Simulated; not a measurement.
All-electron atom: Cl3+ in [Ne] 3s2 3p(1/2: 1, 3/2: 1).

Calculated with a radial shooting solver on a logarithmic mesh with Libxc functionals: Dirac Kohn-Sham, relativistic LDA (MacDonald-Vosko exchange, VWN5 correlation), spin-unpolarised, spherical densities, finite nucleus; Fermi nuclear charge, rms radius 3.3654 fm.

Energy parts (eV):
total: -12436.047
kinetic: 12480.715
electron-nucleus: -29097.709
Hartree: 4866.654
exchange-correlation: -685.707

Orbitals (lengths in bohr, moments of r in powers of bohr; r(90%) holds 90 % of the orbital's charge):
orbital	occ.	eigenvalue (eV)	r(90%)	small-component weight
1s1/2	2	-2783.300	0.163	3.63e-03
2s1/2	2	-296.1993	0.697	5.72e-04
2p1/2	2	-237.6513	0.673	5.53e-04
2p3/2	4	-235.9512	0.676	5.49e-04
3s1/2	2	-58.8066	2.07	1.13e-04
3p1/2	1	-45.3330	2.29	9.61e-05
3p3/2	1	-45.1448	2.30	9.56e-05

The highest occupied level is 3p3/2 at -45.145 eV. Summed over all electrons, <r^2> = 11.51 bohr^2, which gives a Langevin (diamagnetic) susceptibility term of -9.12 x 10^-6 cm^3/mol. The electron density at the nucleus is 3563 e/bohr^3. The density falls to 0.001 e/bohr^3 at r = 3.05 bohr. For comparison, the ionisation energy in NIST's Atomic Spectra Database is 53.2 eV (semi-empirical). In exact Kohn-Sham theory the highest level is minus the ionisation energy, but local and semilocal functionals leave it too shallow, through self-interaction and a potential that decays too fast; potentials with the right tail come closer.

Beside tabulated values, note that spin-unpolarised runs miss the spin-polarisation part of the exchange energy of open shells.

Run time: the run behind this needed 0.08 s on one thread (processor not recorded).
